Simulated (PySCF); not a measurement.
Two species compared at the same levels of theory.

First species: C₇H₁₄OS.
SMILES: `C[C@@H]1CCC[S@@](=O)CC1`

Second species: C₂H₆O₂Si.
Bonds: C1–C2 (double), C2–Si3, Si3–O4, Si3–O5. Hydrogens: H6, H7 on C1; H8 on C2; H9 on Si3; H10 on O4; H11 on O5.

Levels: B3LYP/def2-SVPD for HOMO energy, LUMO energy, HOMO–LUMO gap and static isotropic polarisability; TDDFT B3LYP/def2-SVPD for lowest singlet excitation; TDA B3LYP/def2-SVPD for lowest triplet excitation (Tamm–Dancoff); ΔSCF B3LYP/def2-SVPD for vertical ionisation energy. Geometries: PBE0-D3(BJ)/def2-SVP. Each species is one conformer at its optimised geometry, gas phase, non-relativistic unless stated; the electronic structure was computed with PySCF and density fitting.

Dipoles, sizes and rotational constants follow the conformer. The torsions of the flexible species, by atom-mapped SMILES:
- `[CH2:1]=[CH:2][SiH:3]([OH:4])[OH:5]`: C1–C2–Si3–O4 0°, H–O4–Si3–C2 -90°, H–O5–Si3–C2 -178°

The conformers of `C[C@@H]1CCC[S@@](=O)CC1` aren't listed.

| property | column X | column Y |
| --- | --- | --- |
| HOMO energy | -6.26 eV | -7.84 eV |
| LUMO energy | 0.10 eV | -0.84 eV |
| HOMO–LUMO gap | 6.36 eV | 7.00 eV |
| lowest singlet excitation | 5.48 eV | 6.25 eV |
| lowest triplet excitation (Tamm–Dancoff) | 4.94 eV | 4.29 eV |
| static isotropic polarisability | 107.2 au | 58.6 au |
| vertical ionisation energy | 8.45 eV | 10.16 eV |

(1) Which column belongs to which species?

(2) How does each property change from the first species to the second?

## Answers

(1) Column X is the first species and column Y the second. The first has 23 atoms and 80 electrons, the second 11 and 48.

(2) HOMO energy -1.58 eV; LUMO energy -0.94 eV; HOMO–LUMO gap +0.64 eV; lowest singlet excitation +0.77 eV; lowest triplet excitation (Tamm–Dancoff) -0.65 eV; static isotropic polarisability -48.6 au; vertical ionisation energy +1.71 eV.

On the first: The vertical singlet–triplet gap S1 − T1 is 0.54 eV (TDDFT singlet less Tamm–Dancoff triplet). The ΔSCF ionisation energy exceeds −ε(HOMO) by 2.19 eV with B3LYP.

On the second: The ΔSCF ionisation energy exceeds −ε(HOMO) by 2.32 eV with B3LYP. The polarisability is 8.68 Å³ as a volume (1 au = 0.148185 Å³), or 1.22 au for each of the 48 electrons.

Of two timed runs behind this (TDDFT B3LYP/def2-SVPD; inputs of 11 to 23 atoms), the shorter needed 80 s of wall time and the longer 6.3 min, on one thread of Arm Neoverse V1 (where recorded). Some hosts were shared with other jobs.
